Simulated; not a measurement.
All-electron atom: Pu V in [Rn] 5f4 (the NIST ground configuration). Calculated with a radial shooting solver on a logarithmic mesh with Libxc functionals: scalar-relativistic Kohn-Sham, BLYP, spin-unpolarised, spherical densities, point nucleus.

Unscreened Slater integrals over Kohn-Sham orbitals (hartree).

integral      value
F0(5f,5f)   0.73884
F2(5f,5f)   0.36993
F4(5f,5f)   0.24179
F6(5f,5f)   0.17751
F0(5f,6p)   0.60370
F2(5f,6p)   0.27498
G2(5f,6p)   0.18386
G4(5f,6p)   0.13650
F0(5f,6s)   0.68412
G3(5f,6s)   0.22136
F0(5f,5d)   0.86099
F2(5f,5d)   0.40918
F4(5f,5d)   0.26346
G1(5f,5d)   0.48480
G3(5f,5d)   0.29968
G5(5f,5d)   0.21391
F0(6p,6p)   0.54017
F2(6p,6p)   0.29722
F0(6p,6s)   0.58574
G1(6p,6s)   0.36728
F0(6p,5d)   0.65551
F2(6p,5d)   0.22298
G1(6p,5d)  0.065681
G3(6p,5d)  0.063171
F0(6s,6s)   0.65214
F0(6s,5d)   0.76527
G2(6s,5d)   0.13358
F0(5d,5d)    1.0718
F2(5d,5d)   0.56817
F4(5d,5d)   0.38744

Derived for the open shells (J is the average intra-shell exchange parameter used in DFT+U). 5f: F4/F2 = 0.654, F6/F2 = 0.480, J = (286 F2 + 195 F4 + 250 F6)/6435 = 0.03066 hartree.

Timing: the run behind this took 0.18 s (wall time) on one thread (processor not recorded).
